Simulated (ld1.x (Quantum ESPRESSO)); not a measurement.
**Plane-wave convergence, TM potential for europium**

Eu, norm-conserving Troullier–Martins (Kleinman–Bylander form), made with ld1.x (Quantum ESPRESSO) 7.5 (PBE, scalar-relativistic). Core [Kr] 4d10, reference 4f7 5s2 5p6 5d0 6s2 6p0. Waves: 5s (bound): rc 2.10 bohr; 5p (bound): rc 2.65 bohr; 5d (bound, empty): rc 3.25 bohr; 4f (bound): rc 0.90 bohr. Local part: all-electron potential smoothed inside 1.45 bohr (lloc = -2). Core correction: none.

Occupied shells without a wave of their own: 6s. They enter only through the test configuration that unscreens the potential.

The pseudo-atom Hamiltonian at the reference potential is diagonalised in spherical Bessel functions j_l(qr) that vanish at 20 bohr, with q² up to the cutoff. All-electron valence levels (Ry): 5s -3.2828, 6s -0.2663, 5p -1.7473, 6p -0.0879, 5d -0.1144, 4f -0.1996.

Task: How do the lowest levels (Ry) of each channel move with the cutoff, and are there ghosts?

Result:

```
cutoff (Ry)     s #1     s #2     p #1     p #2     d #1     f #1    f #2  Σ f·Δε (mRy)
          8  -3.2102  -0.2909  -1.6840  -0.0830  -0.0914   0.0921  0.2016        2573.7
         18  -3.2763  -0.2919  -1.7471  -0.0902  -0.1144   0.0921  0.2015        2060.4
         35  -3.2812  -0.2950  -1.7473  -0.0903  -0.1144   0.0921  0.2014        2043.2
         55  -3.2827  -0.2954  -1.7473  -0.0903  -0.1144   0.0921  0.2014        2039.4
         90  -3.2828  -0.2955  -1.7473  -0.0903  -0.1144   0.0921  0.2014        2039.0
        140  -3.2828  -0.2955  -1.7473  -0.0903  -0.1144   0.0920  0.2012        2038.8
        230  -3.2828  -0.2955  -1.7473  -0.0903  -0.1144  -0.0324  0.0925        1167.5
        400  -3.2828  -0.2955  -1.7473  -0.0903  -0.1144  -0.1992  0.0922           0.0
```

Result: no extra level below or beside the all-electron valence levels (s, p, d, f tested); 10 mRy is reached at over 300 Ry and 1 mRy at over 300 Ry.

The potential misses its own reference levels by up to 0.4 eV. Its largest configuration-test error is -2736 meV.

Cost: the run behind this took 2.5 s of wall time on one thread (processor not recorded).
